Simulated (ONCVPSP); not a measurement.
Pseudopotential generation for Eu: ONCV, PBEsol, scalar-relativistic.

ONCVPSP 4.0.1 input, shortened (lines: element, Z, core and valence counts, functional; n l f; lmax; l rc ep ncon nbas qcut; lloc lpopt rc5 dvloc0; l nproj debl; icmod fcfact rcfact), PBEsol, scalar-relativistic:

```
  Eu 63.00   10    4  -116133      upf
    1    0    2.00
    2    0    2.00
    2    1    6.00
    3    0    2.00
    3    1    6.00
    3    2   10.00
    4    0    2.00
    4    1    6.00
    4    2   10.00
    5    0    2.00
    4    3    7.00
    5    1    6.00
    5    2    0.50
    6    0    1.50
    3
    0    3.85    0.00    4    8    1.90
    1    1.80    0.00    3    7    4.00
    2    2.40    0.00    5    9    4.50
    3    1.35    0.00    4    9   11.80
    4    5    1.25    0.00
    0    2    0.90
    1    1    2.30
    2    2    2.70
    3    2    1.00
    3    3.00    1.05
```

All-electron outer shells of the reference configuration (PBEsol, scalar-relativistic, ld1.x):

```
shell  level (eV)  outermost node (bohr)  outermost maximum (bohr)
   5s      -44.10                   0.67                      1.23
   5p      -23.23                   0.72                      1.41
   6s       -3.45                   1.67                      3.65
   4f       -2.20                      –                      0.60
   5d       -1.27                   0.82                      2.19
```

(1) Does this generation succeed?

## Answers

(1) No. ONCVPSP 4.0.1 stopped with "sratom123: lschfb convergence ERROR n,l,iter= 4 3 4": the all-electron bound-state solver failed for one shell.

Cost: the ONCVPSP run behind this lasted 0.07 s of wall time on one thread (processor not recorded).
